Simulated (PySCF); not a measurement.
PySCF input for C₃H₈O₂Si, SMILES [C@H]1(C[SiH2]OC1)O, PBE/def2-TZVP. Geometry optimised at PBE0-D3(BJ)/def2-SVP. The structure was generated by enumeration; whether it is a known compound was not checked. The values are those of a single conformer.

```python
import numpy as np
from pyscf import gto, scf, dft, lo
from pyscf.data import radii
from pyscf.prop.polarizability import rks as pol

mol = gto.M(
    atom='''
    O    -1.51640815    0.08912713    1.13916465
    C    -1.19612887    0.24501864   -0.22405170
    C    -0.19114297    1.39405602   -0.30381529
    O     1.08783696    0.93584209    0.07944443
    Si    1.22017402   -0.73868679    0.02103333
    C    -0.48397526   -1.00767450   -0.75292852
    H    -2.00822073   -0.73189681    1.24248422
    H    -2.09727829    0.49311517   -0.82043916
    H    -0.51142656    2.20326998    0.37141392
    H    -0.16045815    1.79356592   -1.33461347
    H     2.36088770   -1.14988615   -0.84873390
    H     1.41241440   -1.34478403    1.37000879
    H    -1.02089731   -1.93112409   -0.48632209
    H    -0.40140516   -0.97879972   -1.85236429
    ''',
    basis='def2-TZVP',
    charge=0,
    spin=0,
    max_memory=1600,
    verbose=4,
)
mf = dft.RKS(mol, xc='pbe').density_fit(auxbasis='def2-universal-jkfit')
mf.grids.level = 3
mf.conv_tol = 1e-10
mf.max_cycle = 100
mf.kernel()
mf.analyze()

# [left out here: the lines that compute and print the populations, bond orders and multipoles]
```

Log of the run:

```
[...]
MO #218 energy= 5.73680591085517   occ= 0
MO #219 energy= 5.81480378216208   occ= 0
MO #220 energy= 5.84196322584582   occ= 0
MO #221 energy= 6.11038714553006   occ= 0
MO #222 energy= 6.14949406300098   occ= 0
MO #223 energy= 6.31278773018554   occ= 0
MO #224 energy= 6.40995876167801   occ= 0
MO #225 energy= 6.42373393908611   occ= 0
MO #226 energy= 6.47365617326484   occ= 0
MO #227 energy= 6.58982679657241   occ= 0
MO #228 energy= 6.61918132417456   occ= 0
MO #229 energy= 6.67409322208506   occ= 0
MO #230 energy= 6.69021912421612   occ= 0
MO #231 energy= 6.84753167732264   occ= 0
MO #232 energy= 6.90581399717829   occ= 0
MO #233 energy= 6.94946516200568   occ= 0
MO #234 energy= 7.04333240046623   occ= 0
MO #235 energy= 11.2885319859485   occ= 0
MO #236 energy= 22.0349127138744   occ= 0
MO #237 energy= 22.1509424610759   occ= 0
MO #238 energy= 22.2677267434895   occ= 0
MO #239 energy= 43.5128187864399   occ= 0
MO #240 energy= 43.6334854442052   occ= 0
 ** Mulliken pop on meta-lowdin orthogonal AOs  **
 ** Mulliken pop  **
pop of  0 O 1s            1.99993
pop of  0 O 2s            1.64090
pop of  0 O 3s            0.00529
pop of  0 O 4s            0.00062
pop of  0 O 5s            0.00005
pop of  0 O 2px           1.77855
pop of  0 O 2py           1.60826
pop of  0 O 2pz           1.45506
pop of  0 O 3px           0.00710
pop of  0 O 3py           0.00499
pop of  0 O 3pz           0.00463
pop of  0 O 4px           0.00025
pop of  0 O 4py           0.00025
pop of  0 O 4pz           0.00008
pop of  0 O 3dxy          0.00311
pop of  0 O 3dyz          0.00144
pop of  0 O 3dz^2         0.00329
pop of  0 O 3dxz          0.00130
pop of  0 O 3dx2-y2       0.00175
pop of  0 O 4dxy          0.00020
pop of  0 O 4dyz          0.00010
pop of  0 O 4dz^2         0.00013
pop of  0 O 4dxz          0.00009
pop of  0 O 4dx2-y2       0.00013
pop of  0 O 4f-3          0.00010
pop of  0 O 4f-2          0.00009
pop of  0 O 4f-1          0.00010
pop of  0 O 4f+0          0.00015
pop of  0 O 4f+1          0.00014
pop of  0 O 4f+2          0.00004
pop of  0 O 4f+3          0.00036
pop of  1 C 1s            1.99986
pop of  1 C 2s            0.97981
pop of  1 C 3s            0.00285
pop of  1 C 4s            0.00033
pop of  1 C 5s            0.00005
pop of  1 C 2px           1.05934
pop of  1 C 2py           1.00995
pop of  1 C 2pz           0.81588
pop of  1 C 3px           0.00331
pop of  1 C 3py           0.00312
pop of  1 C 3pz           0.00500
pop of  1 C 4px           0.00054
pop of  1 C 4py           0.00033
pop of  1 C 4pz           0.00065
pop of  1 C 3dxy          0.00145
pop of  1 C 3dyz          0.00214
pop of  1 C 3dz^2         0.00283
pop of  1 C 3dxz          0.00257
pop of  1 C 3dx2-y2       0.00121
pop of  1 C 4dxy          0.00019
pop of  1 C 4dyz          0.00018
pop of  1 C 4dz^2         0.00033
pop of  1 C 4dxz          0.00025
pop of  1 C 4dx2-y2       0.00047
pop of  1 C 4f-3          0.00010
pop of  1 C 4f-2          0.00025
pop of  1 C 4f-1          0.00010
pop of  1 C 4f+0          0.00045
pop of  1 C 4f+1          0.00035
pop of  1 C 4f+2          0.00015
pop of  1 C 4f+3          0.00039
pop of  2 C 1s            1.99986
pop of  2 C 2s            1.00396
pop of  2 C 3s            0.00295
pop of  2 C 4s            0.00085
pop of  2 C 5s            0.00008
pop of  2 C 2px           0.81607
pop of  2 C 2py           1.04892
pop of  2 C 2pz           1.11174
pop of  2 C 3px           0.00672
pop of  2 C 3py           0.00305
pop of  2 C 3pz           0.00473
pop of  2 C 4px           0.00049
pop of  2 C 4py           0.00049
pop of  2 C 4pz           0.00048
pop of  2 C 3dxy          0.00250
pop of  2 C 3dyz          0.00133
pop of  2 C 3dz^2         0.00248
pop of  2 C 3dxz          0.00280
pop of  2 C 3dx2-y2       0.00185
pop of  2 C 4dxy          0.00010
pop of  2 C 4dyz          0.00040
pop of  2 C 4dz^2         0.00023
pop of  2 C 4dxz          0.00025
pop of  2 C 4dx2-y2       0.00040
pop of  2 C 4f-3          0.00027
pop of  2 C 4f-2          0.00019
pop of  2 C 4f-1          0.00071
pop of  2 C 4f+0          0.00045
pop of  2 C 4f+1          0.00006
pop of  2 C 4f+2          0.00012
pop of  2 C 4f+3          0.00029
pop of  3 O 1s            1.99993
pop of  3 O 2s            1.63564
pop of  3 O 3s            0.00260
pop of  3 O 4s            0.00079
pop of  3 O 5s            0.00007
pop of  3 O 2px           1.49959
pop of  3 O 2py           1.60173
pop of  3 O 2pz           1.81696
pop of  3 O 3px           0.00374
pop of  3 O 3py           0.00374
pop of  3 O 3pz           0.00625
pop of  3 O 4px           0.00012
pop of  3 O 4py           0.00097
pop of  3 O 4pz           0.00028
pop of  3 O 3dxy          0.00171
pop of  3 O 3dyz          0.00177
pop of  3 O 3dz^2         0.00214
pop of  3 O 3dxz          0.00145
pop of  3 O 3dx2-y2       0.00354
pop of  3 O 4dxy          0.00015
pop of  3 O 4dyz          0.00030
pop of  3 O 4dz^2         0.00030
pop of  3 O 4dxz          0.00012
pop of  3 O 4dx2-y2       0.00038
pop of  3 O 4f-3          0.00022
pop of  3 O 4f-2          0.00006
pop of  3 O 4f-1          0.00015
pop of  3 O 4f+0          0.00016
pop of  3 O 4f+1          0.00011
pop of  3 O 4f+2          0.00004
pop of  3 O 4f+3          0.00009
pop of  4 Si 1s           1.99998
pop of  4 Si 2s           1.99957
pop of  4 Si 3s           1.02994
pop of  4 Si 4s           0.00512
pop of  4 Si 5s           0.00037
pop of  4 Si 2px          1.99979
pop of  4 Si 2py          1.99978
pop of  4 Si 2pz          1.99979
pop of  4 Si 3px          0.76067
pop of  4 Si 3py          0.48712
pop of  4 Si 3pz          0.83226
pop of  4 Si 4px          0.00834
pop of  4 Si 4py          0.01001
pop of  4 Si 4pz          0.00904
pop of  4 Si 5px          0.00087
pop of  4 Si 5py          0.00152
pop of  4 Si 5pz          0.00073
pop of  4 Si 6px          0.00012
pop of  4 Si 6py          0.00017
pop of  4 Si 6pz          0.00009
pop of  4 Si 3dxy         0.00809
pop of  4 Si 3dyz         0.01794
pop of  4 Si 3dz^2        0.00519
pop of  4 Si 3dxz         0.00605
pop of  4 Si 3dx2-y2      0.00613
pop of  4 Si 4dxy         0.00164
pop of  4 Si 4dyz         0.00180
pop of  4 Si 4dz^2        0.00171
pop of  4 Si 4dxz         0.00227
pop of  4 Si 4dx2-y2      0.00314
pop of  4 Si 4f-3         0.00046
pop of  4 Si 4f-2         0.00040
pop of  4 Si 4f-1         0.00066
pop of  4 Si 4f+0         0.00044
pop of  4 Si 4f+1         0.00026
pop of  4 Si 4f+2         0.00055
pop of  4 Si 4f+3         0.00021
pop of  5 C 1s            1.99985
pop of  5 C 2s            1.07403
pop of  5 C 3s            0.00154
pop of  5 C 4s            0.00212
pop of  5 C 5s            0.00016
pop of  5 C 2px           1.18624
pop of  5 C 2py           1.06267
pop of  5 C 2pz           1.13629
pop of  5 C 3px           0.00207
pop of  5 C 3py           0.00219
pop of  5 C 3pz           0.00228
pop of  5 C 4px           0.00054
pop of  5 C 4py           0.00042
pop of  5 C 4pz           0.00029
pop of  5 C 3dxy          0.00097
pop of  5 C 3dyz          0.00103
pop of  5 C 3dz^2         0.00096
pop of  5 C 3dxz          0.00079
pop of  5 C 3dx2-y2       0.00076
pop of  5 C 4dxy          0.00053
pop of  5 C 4dyz          0.00023
pop of  5 C 4dz^2         0.00055
pop of  5 C 4dxz          0.00021
pop of  5 C 4dx2-y2       0.00018
pop of  5 C 4f-3          0.00006
pop of  5 C 4f-2          0.00006
pop of  5 C 4f-1          0.00009
pop of  5 C 4f+0          0.00104
pop of  5 C 4f+1          0.00008
pop of  5 C 4f+2          0.00005
pop of  5 C 4f+3          0.00068
pop of  6 H 1s            0.64956
pop of  6 H 2s            0.00695
pop of  6 H 3s            0.00616
pop of  6 H 2px           0.00179
pop of  6 H 2py           0.00112
pop of  6 H 2pz           0.00101
pop of  7 H 1s            0.89641
pop of  7 H 2s            0.00422
pop of  7 H 3s            0.00273
pop of  7 H 2px           0.00073
pop of  7 H 2py           0.00022
pop of  7 H 2pz           0.00040
pop of  8 H 1s            0.86533
pop of  8 H 2s            0.00511
pop of  8 H 3s            0.00295
pop of  8 H 2px           0.00019
pop of  8 H 2py           0.00042
pop of  8 H 2pz           0.00042
pop of  9 H 1s            0.89008
pop of  9 H 2s            0.00407
pop of  9 H 3s            0.00268
pop of  9 H 2px           0.00029
pop of  9 H 2py           0.00023
pop of  9 H 2pz           0.00064
pop of  10 H 1s           1.09657
pop of  10 H 2s           0.00348
pop of  10 H 3s           0.00111
pop of  10 H 2px          0.00237
pop of  10 H 2py          0.00032
pop of  10 H 2pz          0.00130
pop of  11 H 1s           1.09527
pop of  11 H 2s           0.00372
pop of  11 H 3s           0.00124
pop of  11 H 2px          0.00012
pop of  11 H 2py          0.00055
pop of  11 H 2pz          0.00347
pop of  12 H 1s           0.87405
pop of  12 H 2s           0.00340
pop of  12 H 3s           0.00231
pop of  12 H 2px          0.00023
pop of  12 H 2py          0.00049
pop of  12 H 2pz          0.00011
pop of  13 H 1s           0.86533
pop of  13 H 2s           0.00373
pop of  13 H 3s           0.00242
pop of  13 H 2px          0.00015
pop of  13 H 2py          0.00007
pop of  13 H 2pz          0.00056
 [note: PySCF takes these on meta-Lowdin orbitals]
 ** Mulliken atomic charges  **
charge of    0O =     -0.51845
charge of    1C =      0.10556
charge of    2C =     -0.01481
charge of    3O =     -0.58509
charge of    4Si =      0.79781
charge of    5C =     -0.47893
charge of    6H =      0.33341
charge of    7H =      0.09529
charge of    8H =      0.12557
charge of    9H =      0.10201
charge of   10H =     -0.10515
charge of   11H =     -0.10437
charge of   12H =      0.11942
charge of   13H =      0.12774
Dipole moment(X, Y, Z, Debye): -1.89665, -1.53230, -1.35330
Mulliken charges [-0.3915  0.0677 -0.0178 -0.3219  0.3473 -0.3629  0.2907  0.0734  0.0989
  0.0828 -0.0457 -0.0442  0.1155  0.1077] spin [0. 0. 0. 0. 0. 0. 0. 0. 0. 0. 0. 0. 0. 0.]
lowdin charges [ 0.0297 -0.4054 -0.3154  0.0895  0.1955 -0.3652  0.1702  0.1334  0.1334
  0.1256 -0.0381 -0.0376  0.1356  0.1487] spin [0. 0. 0. 0. 0. 0. 0. 0. 0. 0. 0. 0. 0. 0.]
meta_lowdin charges [-0.5184  0.1056 -0.0148 -0.5851  0.7978 -0.4789  0.3334  0.0953  0.1256
  0.102  -0.1052 -0.1044  0.1194  0.1277] spin [0. 0. 0. 0. 0. 0. 0. 0. 0. 0. 0. 0. 0. 0.]
IAO charges [-0.5405  0.0741 -0.0676 -0.6225  0.9444 -0.583   0.3527  0.1246  0.1562
  0.1296 -0.1365 -0.1359  0.148   0.1564] spin [0. 0. 0. 0. 0. 0. 0. 0. 0. 0. 0. 0. 0. 0.]
bond order O1-C2: Mayer 1.083, Wiberg (Lowdin) 1.557
bond order O1-C3: Mayer -0.046, Wiberg (Lowdin) 0.122
bond order C2-C3: Mayer 0.970, Wiberg (Lowdin) 1.177
bond order C2-O4: Mayer 0.002, Wiberg (Lowdin) 0.118
bond order C3-O4: Mayer 1.045, Wiberg (Lowdin) 1.493
bond order C2-Si5: Mayer 0.020, Wiberg (Lowdin) 0.208
bond order C3-Si5: Mayer 0.039, Wiberg (Lowdin) 0.223
bond order O4-Si5: Mayer 1.159, Wiberg (Lowdin) 1.482
bond order O1-C6: Mayer 0.028, Wiberg (Lowdin) 0.124
bond order C2-C6: Mayer 0.986, Wiberg (Lowdin) 1.197
bond order C3-C6: Mayer -0.000, Wiberg (Lowdin) 0.159
bond order Si5-C6: Mayer 0.995, Wiberg (Lowdin) 1.095
bond order O1-H7: Mayer 0.895, Wiberg (Lowdin) 1.015
bond order C2-H7: Mayer 0.013, Wiberg (Lowdin) 0.100
bond order C2-H8: Mayer 0.929, Wiberg (Lowdin) 0.822
bond order C3-H9: Mayer 0.940, Wiberg (Lowdin) 0.866
bond order C3-H10: Mayer 0.945, Wiberg (Lowdin) 0.868
bond order Si5-H11: Mayer 0.927, Wiberg (Lowdin) 0.933
bond order Si5-H12: Mayer 0.919, Wiberg (Lowdin) 0.934
bond order C6-H13: Mayer 0.941, Wiberg (Lowdin) 0.857
bond order C6-H14: Mayer 0.923, Wiberg (Lowdin) 0.840
dipole / D [-1.8966 -1.5323 -1.3533] traceless quadrupole (Buckingham) / D A [[-0.2448  1.5654  0.5132]
 [ 1.5654  2.0529 -3.0736]
 [ 0.5132 -3.0736 -1.8081]]
ESP charges [-0.5799  0.298  -0.0409 -0.3379  0.5078 -0.4477  0.3932 -0.0068  0.1079
  0.0632 -0.1111 -0.0953  0.1147  0.1348]
Isotropic polarizability 68.2393857461
Polarizability anisotropy 7.74059572975
 [note: PySCF takes this from the diagonal elements only, so it depends on the axes; the off-diagonal elements (xy -5.53, xz 0.66, yz -1.81 bohr^3) make the rotation-invariant anisotropy larger]
```

Self-consistency was reached.
